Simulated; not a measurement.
K4+, 15 electrons, occupied as [Ne] 3s2 3p3 (the NIST ground configuration).

All-electron calculation, Dirac Kohn-Sham, PBE, spin-unpolarised, spherical densities, finite nucleus; open shells fill j = l - 1/2 first; Fermi nuclear charge, rms radius 3.4349 fm. Program: a radial shooting solver on a logarithmic mesh with Libxc functionals.

Energy parts (hartree):
| part | energy |
|---|---|
| total | -596.73070 |
| kinetic | 601.03412 |
| electron-nucleus | -1387.58544 |
| Hartree | 221.37439 |
| exchange-correlation | -31.55377 |

Orbitals (lengths in bohr, moments of r in powers of bohr; r(90%) holds 90 % of the orbital's charge):
| orbital | occ. | eigenvalue (hartree) | r(90%) | small-component weight |
|---|---|---|---|---|
| 1s1/2 | 2 | -131.8517 | 0.145 | 4.60e-03 |
| 2s1/2 | 2 | -15.31509 | 0.602 | 7.59e-04 |
| 2p1/2 | 2 | -12.70512 | 0.574 | 7.38e-04 |
| 2p3/2 | 4 | -12.59809 | 0.578 | 7.32e-04 |
| 3s1/2 | 2 | -3.28856 | 1.73 | 1.63e-04 |
| 3p1/2 | 2 | -2.63309 | 1.87 | 1.43e-04 |
| 3p3/2 | 1 | -2.61985 | 1.88 | 1.42e-04 |

The highest occupied level is 3p3/2 at -71.290 eV. The density falls to 0.001 e/bohr^3 at r = 2.72 bohr. The electron density at the nucleus is 5202 e/bohr^3. For comparison, the ionisation energy in NIST's Atomic Spectra Database is 82.7 eV (semi-empirical). In exact Kohn-Sham theory the highest level is minus the ionisation energy, but local and semilocal functionals leave it too shallow, through self-interaction and a potential that decays too fast; potentials with the right tail come closer. Summed over all electrons, <r^2> = 9.753 bohr^2, which gives a Langevin (diamagnetic) susceptibility term of -7.72 x 10^-6 cm^3/mol.

Beside tabulated values, note that spin-unpolarised runs miss the spin-polarisation part of the exchange energy of open shells.

Timing: the run behind this took 0.04 s (wall time) on one thread (processor not recorded).
